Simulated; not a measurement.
All-electron atom: H in 1s1.

Method: non-relativistic Kohn-Sham, r2SCAN, spin-unpolarised, spherical densities, point nucleus; meta-GGA in the generalised Kohn-Sham scheme; without spin polarisation the odd electron is poorly described; computed with a radial shooting solver on a logarithmic mesh with Libxc functionals.

Energy parts (Ry):
| part | energy |
|---|---|
| total | -0.90572 |
| kinetic | 0.88215 |
| electron-nucleus | -1.87708 |
| Hartree | 0.57819 |
| exchange-correlation | -0.48899 |

Orbitals (lengths in bohr, moments of r in powers of bohr):
[
 {"orbital": "1s", "occ.": "1", "eigenvalue (Ry)": "-0.48880", "<r^4>": "35.00"}
]

The highest occupied level is 1s at -6.650 eV. For comparison, the ionisation energy in NIST's Atomic Spectra Database is 13.598 eV (theoretical). In exact Kohn-Sham theory the highest level is minus the ionisation energy, but local and semilocal functionals leave it too shallow, through self-interaction and a potential that decays too fast; potentials with the right tail come closer. The electron density at the nucleus is 0.2835 e/bohr^3. The density falls to 0.001 e/bohr^3 at r = 3.00 bohr.

Time and hardware: the run behind this took 0.03 s of wall time on one thread (processor not recorded).
